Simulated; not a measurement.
Values are calculated unless marked as measured or tabulated.
All-electron atom: Re+ in [Kr] 4d10 4f14 5s2 5p5.5 5d5.5 6s1 (fractional occupations, a model configuration). Level of theory: scalar-relativistic Kohn-Sham, PBE, spin-polarised, spherical densities, finite nucleus; open shells are filled with parallel spins first (spin-orbit coupling, left out, can overturn this in heavy ions); Fermi nuclear charge, rms radius 5.3698 fm (a radial shooting solver on a logarithmic mesh with Libxc functionals).

Radial electron density D(r) = 4 pi r^2 rho(r):

r (bohr),D(r) (e/bohr),spin D(r)
0.0006698,4.386,0.000243
0.0009077,7.048,0.000388
0.00123,11.17,0.000613
0.001667,17.40,0.000947
0.00226,26.46,0.00143
0.003062,38.98,0.00208
0.00415,54.99,0.00289
0.005625,73.24,0.00381
0.007562,90.00,0.00473
0.01025,101.1,0.00580
0.01389,101.9,0.00779
0.01882,94.54,0.0129
0.02551,91.88,0.0247
0.03458,107.6,0.0453
0.04686,132.9,0.0736
0.06351,135.1,0.118
0.08607,111.9,0.211
0.1167,111.9,0.307
0.1581,127.0,0.181
0.2143,94.31,-0.0445
0.2904,65.79,0.313
0.3935,78.44,0.635
0.5334,61.13,0.0554
0.7228,29.86,0.447
0.9718,17.93,2.28
1.317,11.14,3.43
1.785,5.280,2.94
2.419,2.224,1.74
3.279,0.7533,0.654
4.443,0.1484,0.132
6.022,0.01278,0.0113
8.161,0.0003326,0.000282

D(r) has 4 maxima, at r = 0.0121, 0.0554, 0.154, 0.410 bohr, and minima at 0.0234, 0.100, 0.288 bohr, inside which lie 1.89, 11.07, 29.84 electrons.

Time and hardware: the calculation behind this took 0.3 s of wall time on one thread (processor not recorded).
